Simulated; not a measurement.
Geometry optimisation of C2H3F3Ge, SMILES `C=[CH][Ge]([F])([F])[F]`.

```yaml
crystal:
  periodic: [false, false, false]
  atoms:
    - {symbol: C, position_ang: [0.265572, -1.523588, 0.411848]}
    - {symbol: C, position_ang: [0.375985, -0.220019, 0.724786]}
    - {symbol: Ge, position_ang: [-0.277147, 1.101279, -0.506762]}
    - {symbol: F, position_ang: [-0.953320, 0.316304, -1.906520]}
    - {symbol: F, position_ang: [0.934849, 2.197618, -1.100104]}
    - {symbol: F, position_ang: [-1.527746, 2.127384, 0.130371]}
    - {symbol: H, position_ang: [0.630231, -2.309538, 1.094885]}
    - {symbol: H, position_ang: [-0.191367, -1.855958, -0.534700]}
    - {symbol: H, position_ang: [0.831343, 0.120217, 1.669297]}
basis:
  gaussian: {orbitals: def2-TZVP}
hamiltonian: {xc: pbe0, dispersion: d4}
relax: {f_tol: 0.005, max_steps: 150}
```

```sh
$ dft run in.yaml --threads 4 --pin off --events-out ev --progress --plain --max-ram 10444MiB
```

Output, abridged:

```
Functional definition: PBE0
mean field -66781.43195861 eV, -2454.1723583984 hartree, gradient 5.5e-5 eV, S^2 0.000000; 0 other end points of the search recorded, 0 dependent functions left out
relax step   1: F+E_penalty+E_count = -66781.59063575 eV  Δ(F+E_penalty+E_count) = +0.000e0 eV  max|allowed force component| = 6.293e-1 eV/Å  Δτ_max = 0.0000 Å  (28 SCF iters, accepted)
mean field -66781.48726897 eV, -2454.1743910169 hartree, gradient 5.7e-6 eV, S^2 0.000000; 0 other end points of the search recorded, 0 dependent functions left out
relax step   2: F+E_penalty+E_count = -66781.64665475 eV  Δ(F+E_penalty+E_count) = -5.602e-2 eV  max|allowed force component| = 3.155e-1 eV/Å  Δτ_max = 0.0251 Å  (34 SCF iters, accepted)
mean field -66781.49532061 eV, -2454.1746869091 hartree, gradient 2.7e-5 eV, S^2 0.000000; 0 other end points of the search recorded, 0 dependent functions left out
relax step   3: F+E_penalty+E_count = -66781.65508463 eV  Δ(F+E_penalty+E_count) = -8.430e-3 eV  max|allowed force component| = 2.365e-2 eV/Å  Δτ_max = 0.0146 Å  (33 SCF iters, accepted)
mean field -66781.49545558 eV, -2454.1746918692 hartree, gradient 2.7e-5 eV, S^2 0.000000; 0 other end points of the search recorded, 0 dependent functions left out
relax step   4: F+E_penalty+E_count = -66781.65516665 eV  Δ(F+E_penalty+E_count) = -8.202e-5 eV  max|allowed force component| = 3.057e-2 eV/Å  Δτ_max = 0.0070 Å  (34 SCF iters, accepted)
mean field -66781.49560087 eV, -2454.1746972085 hartree, gradient 2.7e-5 eV, S^2 0.000000; 0 other end points of the search recorded, 0 dependent functions left out
relax step   5: F+E_penalty+E_count = -66781.65527258 eV  Δ(F+E_penalty+E_count) = -1.059e-4 eV  max|allowed force component| = 1.920e-2 eV/Å  Δτ_max = 0.0058 Å  (34 SCF iters, accepted)
mean field -66781.49561733 eV, -2454.1746978134 hartree, gradient 2.7e-5 eV, S^2 0.000000; 0 other end points of the search recorded, 0 dependent functions left out
relax step   6: F+E_penalty+E_count = -66781.65528492 eV  Δ(F+E_penalty+E_count) = -1.233e-5 eV  max|allowed force component| = 4.595e-3 eV/Å  Δτ_max = 0.0028 Å  (34 SCF iters, accepted)
mean field -66781.49561733 eV, -2454.1746978134 hartree, gradient 2.7e-5 eV, S^2 0.000000; 1 other end points of the search recorded, 0 dependent functions left out
Total energy: -66781.65530911 eV, -2454.1805663779 hartree
Atom 0 at     0.265415    -1.514388     0.415320 Å, force     0.001712    -0.001619     0.002787 eV/Å
Atom 1 at     0.368775    -0.223882     0.705922 Å, force    -0.002238     0.002469    -0.004595 eV/Å
Atom 2 at    -0.278102     1.089295    -0.510918 Å, force     0.000511    -0.001591     0.000711 eV/Å
Atom 3 at    -0.950626     0.354930    -1.906096 Å, force    -0.000085     0.000092     0.000181 eV/Å
Atom 4 at     0.919581     2.174620    -1.076475 Å, force    -0.000073     0.000838     0.000027 eV/Å
Atom 5 at    -1.502559     2.099593     0.131175 Å, force     0.000070     0.000533    -0.000601 eV/Å
Atom 6 at     0.629283    -2.274925     1.099329 Å, force     0.000303    -0.000700    -0.000576 eV/Å
Atom 7 at    -0.182388    -1.864705    -0.508788 Å, force    -0.000510     0.001627     0.000711 eV/Å
Atom 8 at     0.819022     0.113161     1.633632 Å, force     0.000311    -0.001649     0.001355 eV/Å
Dipole moment:     0.250505    -0.622382     0.463852 e Å
```

It took 22 s on 4 threads of an Intel Xeon Platinum 8488C on a shared host, with 0.68 GiB of host memory at the peak.
